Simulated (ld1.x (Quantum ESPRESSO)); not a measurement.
cobalt: what ld1.x (Quantum ESPRESSO) 7.5 does with a changed input

Command:

```bash
ld1.x < Co.in > Co.out
```

Input:

```
&input
   title='Co', zed=27., rel=1, dft='PBESOL', iswitch=3,
   config='[Ar] 3d7 4s1 4p1',
   nld=3, rlderiv=1.25, eminld=-10.0, emaxld=5.0, deld=0.04
 /
 &inputp
   pseudotype=1, tm=.true., lloc=0,
   nlcc=.true., new_core_ps=.true., rcore=0.45,
   file_pseudopw='Co.pp', file_wfcaegen='ae.wfc', file_wfcncgen='nc.wfc'
 /
3
3P  2  1   6.00   0.00  1.05  1.05  0.0
3D  3  2   7.00   0.00  0.75  0.75  0.0
5S  1  0   2.00   0.00  1.15  1.15  0.0
 &test
   configts(1)='3s2 3p6 3d7 4s1 4p1'
 /
```

This is an input that runs to its end, with one change: label 3S replaced by a shell that config does not hold. The unchanged file is no sound one. The potential misses its own reference levels by up to 0.6 eV. ld1.x takes every shell without a wave as core, so the model core holds the 4p, 4s electrons as well and exchange and correlation see them twice. This cancels in the reference configuration, but the file is broken for other ones, and its errors say nothing about a proper core correction.

Task: How does the run end?

Result: The program refuses the input: "ld1_setup: no all electron for this ps".

```
Program LD1 v.7.5

 %%%%%%%%%%%%%%%%%%%%%%%%%%%%%%%%%%%%%%%%%%%%%%%%%%%%%%%%%%%%%%%%%%%%%%%%%%%%%%
     Error in routine ld1_setup (3):
     no all electron for this ps
 %%%%%%%%%%%%%%%%%%%%%%%%%%%%%%%%%%%%%%%%%%%%%%%%%%%%%%%%%%%%%%%%%%%%%%%%%%%%%%

     stopping ...
```
